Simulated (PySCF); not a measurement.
Molecule: `C=C(C)[Se]CF`, C4H7FSe.

Geometry (Å), atoms numbered from 1 in this order:
```xyz
13

C    -0.582    1.211   -0.045
C    -0.625   -0.103    0.197
C    -1.873   -0.929    0.172
Se    0.942   -1.121    0.624
C     2.269    0.013   -0.206
F     2.557    1.136    0.513
H    -1.499    1.740   -0.322
H     0.336    1.797    0.036
H    -2.020   -1.456    1.130
H    -2.754   -0.294   -0.003
H    -1.826   -1.698   -0.615
H     3.178   -0.601   -0.304
H     1.895    0.306   -1.199
```

Geometry PBE0-D3(BJ)/def2-SVP throughout; GIAO in PySCF 2.14, gas phase, one conformer, non-relativistic; equivalent atoms averaged; functional PBE0.

Question: How do the absolute shieldings σ depend on the basis set? (a selection of nuclei; ppm; last column core-seconds on shared hosts with different chips, so compare them loosely)

Answer: 
```tsv
basis set	functions	C2	C1	C5	C3	Se4	F6	H7	H8	H12/H13	core-s
STO-3G	50	112.1	132.9	169.9	208.0	2364.7	443.0	27.58	27.58	29.68	4.3
6-31G	86	54.3	86.3	112.8	172.8	1638.8	387.5	26.86	26.81	26.87	7.8
6-31G*	116	50.5	83.3	106.8	168.2	1575.0	392.8	26.68	26.55	26.24	11
cc-pVDZ	132	44.3	83.3	107.7	170.5	1552.7	400.6	25.90	25.86	25.70	13
def2-SVP	137	44.0	81.1	105.6	169.0	1501.3	408.5	26.02	25.98	25.88	12
pcSseg-1	161	25.8	64.4	91.7	157.1	1377.0	396.6	25.68	25.63	25.46	13
def2-TZVP	245	25.2	68.9	93.4	159.6	1461.0	390.2	26.03	25.82	25.76	30
```

Question: Which nucleus among those listed moves most, in ppm?

Answer: Se4 (selenium bonded to 2 C): from 1377.0 ppm with pcSseg-1 to 2364.7 ppm with STO-3G. The smallest spread is 1.90 ppm, at H7. Proton shifts span only some 12 ppm, so a few tenths of a ppm matter as much there as several ppm in carbon.

Question: Taking the largest basis, def2-TZVP (245 functions), as the yardstick, rank the others by their worst heavy-atom deviation.

Answer: def2-SVP 40.3 ppm (137 functions), pcSseg-1 84.0 ppm (161 functions), cc-pVDZ 91.6 ppm (132 functions), 6-31G* 114.0 ppm (116 functions), 6-31G 177.8 ppm (86 functions), STO-3G 903.7 ppm (50 functions).

Relativistic effects, spin–orbit coupling among them, are left out; they matter for Se and for the light atoms bonded to it.

A small basis that lands close on one nucleus may do so by chance; judge by the trend and by all nuclei.
